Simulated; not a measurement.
Species: Ru16+. Configuration: [Ar] 3d10.

Method: Dirac Kohn-Sham, B86b exchange with PBE correlation, spin-unpolarised, spherical densities, finite nucleus; Fermi nuclear charge, rms radius 4.4809 fm; computed with a radial shooting solver on a logarithmic mesh with Libxc functionals.

Energy parts (hartree):
| part | energy |
|---|---|
| total | -4437.01473 |
| kinetic | 4619.88650 |
| electron-nucleus | -10313.81444 |
| Hartree | 1379.02034 |
| exchange-correlation | -122.10713 |

Orbitals (lengths in bohr, moments of r in powers of bohr; <r^-3> diverges for s and p1/2):
| orbital | occ. | eigenvalue (hartree) | <r^-3> |
|---|---|---|---|
| 1s1/2 | 2 | -820.4661 | - |
| 2s1/2 | 2 | -130.0689 | - |
| 2p1/2 | 2 | -121.3300 | - |
| 2p3/2 | 4 | -116.5029 | 2810 |
| 3s1/2 | 2 | -34.00432 | - |
| 3p1/2 | 2 | -30.60482 | - |
| 3p3/2 | 4 | -29.76184 | 498.4 |
| 3d3/2 | 4 | -23.77071 | 75.50 |
| 3d5/2 | 6 | -23.60301 | 71.68 |

The highest occupied level is 3d5/2 at -642.27 eV. The electron density at the nucleus is 1.098e+05 e/bohr^3.

Run on one thread of a shared host, so times are rough (Arm Neoverse V2): 0.07 s of CPU time, 0.07 s wall, 14 iterations on 2189 mesh points.
